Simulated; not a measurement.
System: TlCl, charge 0, multiplicity 3 (an excited triplet state; the ground state of TlCl is a much more strongly bound closed-shell singlet). 
Structure (B3LYP-D3(BJ)/def2-TZVP minimum search):
```xyz
2

Tl     0.0000     0.0000    -0.4504
Cl     0.0000     0.0000     2.1458
```
Charge 0, spin multiplicity 3.

Computed values are from the program. Cores are frozen in MP2, double hybrids, RPA and coupled cluster. Open shells: UHF or UKS. Spin-orbit coupling is left out. The frozen core is the preceding noble-gas configuration, with the filled d and f shells of earlier blocks. Elements after Kr use the def2 effective core potentials (scalar-relativistic). Basis-set limits of correlation are two-point, X^-3; Hartree-Fock from the larger set.

Q: What is the total energy at CCSD(T)/CBS(def2-TZVPPD,def2-QZVPPD)?

A: -631.2753 Eh.

Q: What is the dipole moment at CCSD(T)/def2-SVPD?

A: 2.13 D.

Q: What is the highest harmonic wavenumber at B3LYP-D3(BJ)/def2-TZVP?

A: 161 cm⁻¹.

Q: What is the atomisation energy De at CCSD(T)/CBS(def2-TZVPPD,def2-QZVPPD)?

A: 8.9 kcal/mol.
